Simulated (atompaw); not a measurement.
**Scattering properties, PAW (atompaw) potential for Zn**

atompaw 4.2.0.5 input, output lines left out:

```
Zn 30
LDA-PW scalarrelativistic loggrid 1500 logderivrange -3 5 201
4 4 3 0 0 0
4 1 0
0 0 0
c
c
c
v
c
c
v
v
2
2.30 2.25 2.05 2.05
y
0.5
n
y
0.3
n
y
-0.2
n
custom rrkj gramschmidtortho sinc
3 -0.5 troulliermartins
2.30
2.30
2.20
2.20
0.80
0.80
```

The phase is arctan(r·u′/u) with u = r·R(r), unwrapped; energies in Ry, scanned from -3 to 5 Ry. A pole is an energy at which the radial function vanishes at the test radius. The pseudo phase is shifted by a multiple of π to meet the all-electron one at the reference energy, and phase errors are pseudo minus all-electron; the curves can meet again beyond the range given. Levels narrower than the energy grid can be missing from the lists of poles.

| channel | radius (bohr) | reference energy (Ry) | poles, all-electron | poles, pseudo | unbroken range about the reference energy with phases within 0.05 rad | phase error 1 Ry above the reference energy (rad) |
| --- | --- | --- | --- | --- | --- | --- |
| s | 2.31 | -0.46 | 1.72 | 1.72, 4.88 | below 3.8 | +0.000 |
| p | 2.31 | -0.09 | 2.95 | 2.92 | below 4.9 | -0.000 |
| d | 2.31 | -0.77 | -0.65 | -0.65 | the whole range | +0.000 |

Phases in the p channel:

```json
{"E (Ry)": "-3.00", "all-electron": "1.300", "pseudo": "1.300"}
{"E (Ry)": "-2.52", "all-electron": "1.271", "pseudo": "1.271"}
{"E (Ry)": "-2.04", "all-electron": "1.232", "pseudo": "1.232"}
{"E (Ry)": "-1.56", "all-electron": "1.176", "pseudo": "1.175"}
{"E (Ry)": "-1.08", "all-electron": "1.085", "pseudo": "1.085"}
{"E (Ry)": "-0.60", "all-electron": "0.920", "pseudo": "0.920"}
{"E (Ry)": "-0.12", "all-electron": "0.553", "pseudo": "0.553"}
{"E (Ry)": "0.36", "all-electron": "-0.251", "pseudo": "-0.251"}
{"E (Ry)": "0.84", "all-electron": "-0.957", "pseudo": "-0.957"}
{"E (Ry)": "1.32", "all-electron": "-1.261", "pseudo": "-1.261"}
{"E (Ry)": "1.80", "all-electron": "-1.406", "pseudo": "-1.407"}
{"E (Ry)": "2.28", "all-electron": "-1.492", "pseudo": "-1.493"}
{"E (Ry)": "2.76", "all-electron": "-1.551", "pseudo": "-1.554"}
{"E (Ry)": "3.24", "all-electron": "-1.597", "pseudo": "-1.602"}
{"E (Ry)": "3.72", "all-electron": "-1.638", "pseudo": "-1.647"}
{"E (Ry)": "4.20", "all-electron": "-1.677", "pseudo": "-1.694"}
{"E (Ry)": "4.68", "all-electron": "-1.719", "pseudo": "-1.753"}
```

The atompaw run behind this needed 7.9 s (wall time) on one thread (processor not recorded).
